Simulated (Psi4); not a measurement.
C2H6OZn, triplet, at the geometry of the source list (a higher spin typed on purpose: for a closed-shell molecule this is an excited state). Base run: SVWN/aug-cc-pVDZ (Psi4).

Psi4 was given this input:
```
memory 2 GB

molecule {
0 3
Zn    1.01820000    0.69780000    0.89030000
C     0.34110000   -0.64110000   -0.45740000
C    -1.00680000   -0.29150000   -1.07450000
H     0.24890000   -1.57630000    0.09250000
H     1.06390000   -0.80590000   -1.25070000
H    -0.95520000    0.62120000   -1.66360000
H    -1.77450000   -0.16580000   -0.31420000
H    -1.32120000   -1.09920000   -1.73790000
O     0.92110000    1.32930000    2.50770000
H     1.46450000    1.93140000    3.00790000
}

set {
  basis aug-cc-pvdz
  reference uks
}

energy('svwn')
print_variables()
```

Variants of this job, named by their change:

```json
[
 {"change": "base", "ΔE vs base (mEh)": "0.000", "basis functions": "182", "orbitals kept": "182", "dipole (D)": "3.28", "SCF cycles": "21"},
 {"change": "s_tolerance = 1e-5 (with s_orthogonalization canonical)", "ΔE vs base (mEh)": "0.000", "basis functions": "182", "orbitals kept": "182", "dipole (D)": "3.28", "SCF cycles": "21"},
 {"change": "s_orthogonalization = symmetric", "ΔE vs base (mEh)": "0.000", "basis functions": "182", "orbitals kept": "182", "dipole (D)": "3.28", "SCF cycles": "21"},
 {"change": "s_tolerance = 1e-4 (with s_orthogonalization canonical)", "ΔE vs base (mEh)": "0.000", "basis functions": "182", "orbitals kept": "182", "dipole (D)": "3.28", "SCF cycles": "21"},
 {"change": "puream = off", "ΔE vs base (mEh)": "-16.864", "basis functions": "198", "orbitals kept": "198", "dipole (D)": "3.28", "SCF cycles": "23"},
 {"change": "s_orthogonalization = partialcholesky", "ΔE vs base (mEh)": "0.000", "basis functions": "182", "orbitals kept": "182", "dipole (D)": "3.28", "SCF cycles": "21"},
 {"change": "s_tolerance = 1e-6 (with s_orthogonalization canonical)", "ΔE vs base (mEh)": "0.000", "basis functions": "182", "orbitals kept": "182", "dipole (D)": "3.28", "SCF cycles": "21"},
 {"change": "s_tolerance = 1e-3 (with s_orthogonalization canonical)", "ΔE vs base (mEh)": "3.151", "basis functions": "182", "orbitals kept": "173", "dipole (D)": "3.32", "SCF cycles": "21"},
 {"change": "s_tolerance = 1e-2 (with s_orthogonalization canonical)", "ΔE vs base (mEh)": "15.445", "basis functions": "182", "orbitals kept": "159", "dipole (D)": "3.37", "SCF cycles": "22"}
]
```

Open shells are given as the SCF converged; they aren't shown to be the lowest states, and a large step between rows can be another state.
